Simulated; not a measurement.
`C=N[SiH2]Cl` + PH₃ → `P[SiH2]Cl` + `C=N` at 600 K and 1 bar (ligand exchange at the Si–N bond).

Isolated molecules relaxed with PBE0-D4/def2-TZVP; ΔE leaves out vibrations. CCSD(T)/CBS is the MP2 limit (def2-TZVPP, def2-QZVPP) plus CCSD(T) − MP2 in def2-TZVPP, frozen cores. This one scheme is used for every species. One conformer a species, not always the lowest.

```tsv
species	CCSD(T)/CBS energy (Eh)	H − E (kJ/mol)	S (J/(mol·K))
`C=N[SiH2]Cl`	-844.05696	178.8	383.6
PH₃	-342.72256	86.3	240.2
`P[SiH2]Cl`	-1092.24436	142.0	381.7
`C=N`	-94.52360	129.6	259.4
```

H − E and S are ideal-gas, rigid-rotor, harmonic terms from PBE0-D4/def2-TZVP, for one conformer and one mirror image of each species. 1 Eh = 2625.50 kJ/mol, R = 8.31446 J/(mol·K).

Question: By hand: ΔE, ΔH, ΔS and ΔG.

Answer: ΔE = (-1092.24436) + (-94.52360) − (-844.05696) − (-342.72256) = 0.01156 Eh = 30.4 kJ/mol. Δ(H − E) = 142.0 + 129.6 − 178.8 − 86.3 = 6.5, so ΔH = 36.9 kJ/mol. ΔS = 381.7 + 259.4 − 383.6 − 240.2 = 17.3 J/(mol·K). ΔG = 36.9 − 600 × (17.3)/1000 = 26.5 kJ/mol.

Question: By hand: the equilibrium constant, and the temperature at which ΔG would vanish if ΔH and ΔS stayed fixed.

Answer: log₁₀ K = −ΔG/(RT ln 10) = -2.3. ΔG = 0 at ΔH/ΔS = 2133 K, though so small a ΔS makes that figure unsure.

ΔH outweighs TΔS. A doubt of 5 kJ/mol in ΔE shifts log₁₀ K by 0.4 here. Other conformers and mirror images would add mixing entropy, several J/(mol·K) or more a flexible species. These are equilibria of isolated gas molecules and say nothing of rates. Largest T1 diagnostic: 0.013 (customary marks: 0.02 for closed shells, 0.045 for open ones).

Wall times of runs on species here (4 to 8 atoms): PBE0-D4/def2-TZVPP single point (4 runs), 0.65 to 3.5 s each; PBE0-D4/def2-TZVP relaxation (4 runs), 2.5 to 37 s each; CCSD(T)/def2-TZVPP single point (4 runs), 1 to 70 s each; CCSD(T)/def2-QZVPP single point (2 runs), 10 to 21 s each; MP2/def2-QZVPP single point (2 runs), 12 to 20 s each; PBE0-D4/def2-TZVP vibrational analysis (4 runs), 8.5 s to 2 min each. They ran on 2 threads of Arm Neoverse V1 (where recorded). Some hosts were shared with other jobs. The program was a development build.
